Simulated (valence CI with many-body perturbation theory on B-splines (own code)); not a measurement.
**Ladder of approximations for Fr47+**

Computed by relativistic CI+MBPT: four valence electrons over a frozen Dirac-Fock core [Kr], radial functions for each j: 9 s, 9 p, 10 d, 8 f, 5 g, 3 h, 1 i, with the one-electron correlation potential Σ1, the two-electron term Σ2, the three-electron term Σ3, Breit, model QED; selected CI, second order for the rest (own B-spline code, finite nucleus).

No measured spectrum was set against this ion. As an estimate, large intervals hold to a few tenths of a per cent, small ones and those within an open d or f shell to about a per cent. The list stops below the first excitations out of the core. Only levels of the ground parity were solved; by the run's estimate the other parity begins above the list, which can be wrong where configurations are misplaced.

Each rung adds one term. CI alone is the Dirac-Coulomb CI over the frozen core; QED comes last and gives the full result, which names the levels. Energies are above (4d3/2^4) J=0 on the same rung, in cm⁻¹.

Levels are named by their leading jj configuration (3d3/2^4 stands for four electrons in 3d with j = 3/2), which in mixed levels can hold well under half, so a name can repeat and another be missing. Letters in brackets count levels of one name in rising energy.

| Level | CI alone | + Σ1 | + Σ2 | + Σ3 | + Breit | Full |
| --- | --- | --- | --- | --- | --- | --- |
| (4d3/2^3 4d5/2) J=1 | 315761 | 316935 | 317698 | 318401 | 312061 | 312934 |
| (4d3/2^3 4d5/2) J=4 | 372412 | 373616 | 371239 | 370960 | 362565 | 363440 |
| (4d3/2^3 4d5/2) J=2 | 380890 | 382110 | 380548 | 380628 | 373282 | 374177 |
| (4d3/2^3 4d5/2) J=3 | 394787 | 396008 | 393320 | 392974 | 385503 | 386391 |
| (4d3/2^2 4d5/2^2) J=0 [a] | 667190 | 669530 | 671630 | 671588 | 659306 | 661049 |
| (4d3/2^2 4d5/2^2) J=2 [a] | 668470 | 670792 | 671405 | 672041 | 659386 | 661114 |
| (4d3/2^2 4d5/2^2) J=4 [a] | 685742 | 688112 | 687405 | 687817 | 673483 | 675235 |
| (4d3/2^2 4d5/2^2) J=3 [a] | 690413 | 692781 | 691883 | 691980 | 678461 | 680211 |
| (4d3/2^2 4d5/2^2) J=5 | 712288 | 714672 | 711715 | 711593 | 696281 | 698025 |
| (4d3/2^2 4d5/2^2) J=6 | 729308 | 731709 | 727477 | 727404 | 710723 | 712468 |
| (4d3/2^2 4d5/2^2) J=1 | 725356 | 727734 | 726837 | 726696 | 713591 | 715346 |
| (4d3/2^2 4d5/2^2) J=3 [b] | 740217 | 742583 | 739905 | 739444 | 725477 | 727216 |
| (4d3/2^2 4d5/2^2) J=4 [b] | 747482 | 749872 | 746906 | 745711 | 730698 | 732450 |
| (4d3/2^2 4d5/2^2) J=2 [b] | 749934 | 752312 | 750152 | 749772 | 735849 | 737601 |
| (4d3/2^2 4d5/2^2) J=2 [c] | 796359 | 798724 | 798975 | 798069 | 785065 | 786817 |
| (4d3/2^2 4d5/2^2) J=4 [c] | 820670 | 823062 | 819098 | 818072 | 804007 | 805765 |
| (4d3/2^2 4d5/2^2) J=2 [d] | 868909 | 871321 | 868104 | 866228 | 853141 | 854915 |
| (4d3/2^2 4d5/2^2) J=0 [b] | 931472 | 933917 | 932774 | 930636 | 918304 | 920109 |
| (4d3/2 4d5/2^3) J=4 [a] | 1037140 | 1040660 | 1041670 | 1041490 | 1021380 | 1024000 |

How does the ionisation energy move along the ladder, and which term matters most?

CI alone 2561.9, + Σ1 2564.9, + Σ2 2567.6, + Σ3 2567.5, + Breit 2565.4, + QED 2565.6 eV. The largest step is Σ1, 3.0 eV. NIST lists 2564 ± 4 eV (theoretical).

Time and hardware: the calculation behind this took 2.2 min of wall time on one thread of Arm Neoverse V1. The host was shared, so the time is rough.
